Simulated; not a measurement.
The numbers below are computed, except where a source is named.
All-electron atom: U in [Rn] 5f3 6d1 7s2 (the NIST ground configuration). Code: a radial shooting solver on a logarithmic mesh with Libxc functionals. Model: scalar-relativistic Kohn-Sham, LDA (Slater exchange, VWN5 correlation), spin-polarised, spherical densities, finite nucleus; open shells are filled with parallel spins first (spin-orbit coupling, left out, can overturn this in heavy ions); Fermi nuclear charge, rms radius 5.8571 fm.

Unscreened Slater integrals over Kohn-Sham orbitals (cm^-1). They are taken over the spin-up orbitals.

\begin{tabular}{lr}
integral & value \\ \hline
F0(6d,6d) & 62814 \\
F2(6d,6d) & 32005 \\
F4(6d,6d) & 20865 \\
F0(6d,5f) & 78754 \\
F2(6d,5f) & 26019 \\
F4(6d,5f) & 14069 \\
G1(6d,5f) & 17873 \\
G3(6d,5f) & 12496 \\
G5(6d,5f) & 9171.8 \\
F0(6d,7s) & 54431 \\
G2(6d,7s) & 21804 \\
F0(6d,6p) & 76622 \\
F2(6d,6p) & 33393 \\
G1(6d,6p) & 34339 \\
G3(6d,6p) & 21373 \\
F0(5f,5f) & 136230 \\
F2(5f,5f) & 66044 \\
F4(5f,5f) & 42501 \\
F6(5f,5f) & 30972 \\
F0(5f,7s) & 62542 \\
G3(5f,7s) & 4680.4 \\
F0(5f,6p) & 117920 \\
F2(5f,6p) & 54602 \\
G2(5f,6p) & 40038 \\
G4(5f,6p) & 28828 \\
F0(7s,7s) & 49781 \\
F0(7s,6p) & 61336 \\
G1(7s,6p) & 5852.4 \\
F0(6p,6p) & 108800 \\
F2(6p,6p) & 59305 \\
\end{tabular}

Derived for the open shells (J is the average intra-shell exchange parameter used in DFT+U). 5f: F4/F2 = 0.644, F6/F2 = 0.469, J = (286 F2 + 195 F4 + 250 F6)/6435 = 5426 cm^-1. 6d: Racah B = F2/49 - 5 F4/441 = 416.6 cm^-1, C = 35 F4/441 = 1656 cm^-1, C/B = 3.97, F4/F2 = 0.652, J = (F2 + F4)/14 = 3776 cm^-1.

Time and hardware: the calculation behind this took 6.5 s on one thread (processor not recorded).
